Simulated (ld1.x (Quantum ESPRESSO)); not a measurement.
**thorium (Th): one change to a TM potential, before and after**

| Item | Value |
| --- | --- |
| Element | Th |
| Generator | ld1.x (Quantum ESPRESSO) 7.5 |
| Type | norm-conserving Troullier–Martins (Kleinman–Bylander form) |
| Functional | PBEsol |
| Relativity | fully relativistic |
| Frozen core | [Xe] 4f14 5d10 6s2 |
| Valence charge | 10 |
| Reference configuration | 5f0 6p6 6d2 7s2 7p0 |
| Partial waves | 6p (bound): rc 2.20 bohr; 6d (bound): rc 3.35 bohr; 5f (bound, empty): rc 1.90 bohr; 7s (bound): rc 3.80 bohr |
| Local potential | the s channel |
| Core correction | none |

Open shells are filled in proportion to 2j + 1 (rel_dist='average').

Change: core correction a·sin(br)/r model core inside 1.84 bohr.

Cutoffs: the cutoffs (Ry, on a coarse ladder) from which the occupation-weighted sum of valence levels, in a spherical-Bessel basis at the reference potential, stays within 10 and 1 mRy of its value at 400 Ry; they do not see the model core or the augmentation charge, which bear on the density cutoff. Errors are all-electron minus pseudo energies relative to the spin-unpolarised reference configuration.

**Question.** What does the change do?

**Answer.** The potential gets neither clearly harder nor softer (30 Ry and 45 Ry → 30 Ry and 45 Ry); the number of tests that count goes from 6 to 7; of the 6 tests that both files solve, the error grows in 3 and shrinks in 0 by more than 15 % and 0.3 meV (median size 15.6 → 24.3 meV); neither file shows a bound ghost at the reference potential, the only one tested. A model core, the more so a compact one, raises the density cutoff, which this test does not measure.

| quantity | base | changed |
| --- | --- | --- |
| cutoff, loose | 30 Ry | 30 Ry |
| cutoff, tight | 45 Ry | 45 Ry |
| bound ghosts | none | none |
| tests counted (converged, no solver errors) | 6 of 7 | 7 of 7 |
| error for 5f0 6p6 6d2 7s1 7p0, meV [ΔE 6.93 eV] | -3.6 | -3.3 |
| error for 5f0 6p6 6d2 7s0 7p0, meV [ΔE 19.13 eV] | -24 | -26 |
| error for 5f0 6p6 6d1 7s0 7p0, meV [ΔE 37.90 eV] | -7.7 | -23 |
| error for 5f1 6p6 6d2 7s0 7p0, meV [ΔE 8.16 eV] | -282 | -417 |
| error for 5f1 6p6 6d1 7s2 7p0, meV [ΔE 0.34 eV] | -37 | -168 |
| error for 5f0 6p6 6d2 7s1.5 7p0, meV [ΔE 2.83 eV] | -0.8 | -0.7 |
| s: phases at 4.08 bohr within 0.05 rad from the reference energy up to (Ry; the scan ends near 5) | 1.1 | 1.1 |
| p1/2: phases at 4.08 bohr within 0.05 rad from the reference energy up to (Ry; the scan ends near 5) | -0.6 | -0.6 |
| p3/2: phases at 4.08 bohr within 0.05 rad from the reference energy up to (Ry; the scan ends near 5) | -0.4 | -0.4 |
| d3/2: phases at 4.08 bohr within 0.05 rad from the reference energy up to (Ry; the scan ends near 5) | 0.7 | 0.7 |
| d5/2: phases at 4.08 bohr within 0.05 rad from the reference energy up to (Ry; the scan ends near 5) | 0.8 | 0.8 |
| f5/2: phases at 4.08 bohr within 0.05 rad from the reference energy up to (Ry; the scan ends near 5) | 0.2 | 0.2 |
| f7/2: phases at 4.08 bohr within 0.05 rad from the reference energy up to (Ry; the scan ends near 5) | 0.2 | 0.2 |

Base: The cutoffs count occupied waves only; the empty 5f level needs 70 Ry at the loose tolerance. Tests not counted: 5f1 6p6 6d1 7s1 7p0 (pseudo-atom not self-consistent, printed error -107 meV). ld1.x printed “convergence not achieved” for 3 of the counted tests; their residual had stalled under 1e-8, short of the target of 1e-14. Changed file: The cutoffs count occupied waves only; the empty 5f level needs 70 Ry at the loose tolerance.

Timing: of two timed runs behind this, the shorter needed 4.7 s of wall time and the longer 6.6 s, on one thread (processor not recorded).
